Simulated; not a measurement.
The dubnium anion Db- inside a hard spherical wall (all orbitals vanish at R), configuration held at [Rn] 5f14 6d4 7s2 and not refilled when levels cross. Calculated with a radial shooting solver on a logarithmic mesh with Libxc functionals: scalar-relativistic Kohn-Sham, r2SCAN, spin-polarised, spherical densities, finite nucleus; open shells are filled with parallel spins first (spin-orbit coupling, left out, can overturn this in heavy ions); meta-GGA in the generalised Kohn-Sham scheme; Fermi nuclear charge, rms radius 5.96 fm (estimated from 0.836 A^(1/3) + 0.57 fm). Eigenvalues in eV for spin up, with the zero of energy where the potential of the charges vanishes at infinity; a dash marks a level that is unbound or too diffuse for the functional's potential to be trusted. A positive occupied level is held by the wall or, in an anion where self-interaction has pushed it up, behind a barrier. The pressure on the wall is -dE/dV.

R (bohr),E (hartree),kinetic (hartree),e(6p),e(5f),e(7s),e(6d),"e(7p, empty)","e(7d, empty)",pressure (GPa)
20,-39453.1847,49661.774,-32.221,-17.603,-2.044,1.848,2.051,2.552,0.00103
10,-39453.1766,49661.792,-31.368,-16.729,-1.435,2.565,3.485,7.132,0.103
5,-39452.8200,49663.316,-24.829,-9.802,4.319,8.467,13.480,28.956,34.0
4,-39452.1195,49665.988,-19.415,-3.721,12.043,14.523,26.179,49.957,181
3.5,-39451.2070,49669.511,-14.841,1.573,20.742,20.417,39.796,70.097,497
3,-39449.1510,49677.637,-7.214,10.347,37.992,30.959,65.225,104.87,1620
2.5,-39443.7533,49698.920,8.023,26.814,76.494,52.544,117.67,171.56,6570

Cost: 7 timed runs behind this took 0.4 to 0.7 s of wall time each (median 0.43 s), on one thread (processor not recorded).
